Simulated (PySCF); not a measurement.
Geometry (Å), X unknown:
```json
{"atom": "X1", "x": "0.20", "y": "0.06", "z": "0.23"}
{"atom": "O2", "x": "-0.26", "y": "0.52", "z": "1.81"}
{"atom": "O3", "x": "1.90", "y": "0.12", "z": "0.17"}
{"atom": "O4", "x": "-0.51", "y": "1.28", "z": "-1.01"}
{"atom": "H5", "x": "-0.99", "y": "2.10", "z": "-0.87"}
{"atom": "O6", "x": "-0.38", "y": "-1.70", "z": "-0.10"}
{"atom": "H7", "x": "0.13", "y": "-2.48", "z": "-0.30"}
```

Total charge 0, multiplicity 1, PBE0-D3(BJ)/def2-SVP geometry.

GIAO shieldings of the other atoms, PBE0, dyall-v2z on X and pcJ-1 elsewhere, two-component X2C with screened spin–orbit coupling, gas phase (PySCF).

| atoms | spin-free (ppm) | with spin–orbit (ppm) |
| --- | --- | --- |
| O2/O3 | -486.4 | -485.9 |
| O4/O6 | 148.2 | 141.9 |
| H5/H7 | 25.42 | 24.89 |

The difference holds spin–orbit coupling.

Q: What is X, and roughly what is its own shielding with spin–orbit coupling?

A: X is tungsten (W); σ = 4762 ppm at X1. The compound is WO2(OH)2, H2O4W.

Of two timed runs behind this (PBE0/pcJ-1 W:dyall-v2z NMR shielding; inputs of 7 atoms), the shorter took 91 s of wall time and the longer 6.6 min, on one thread of Arm Neoverse V2. The hosts were shared, so the times are rough.
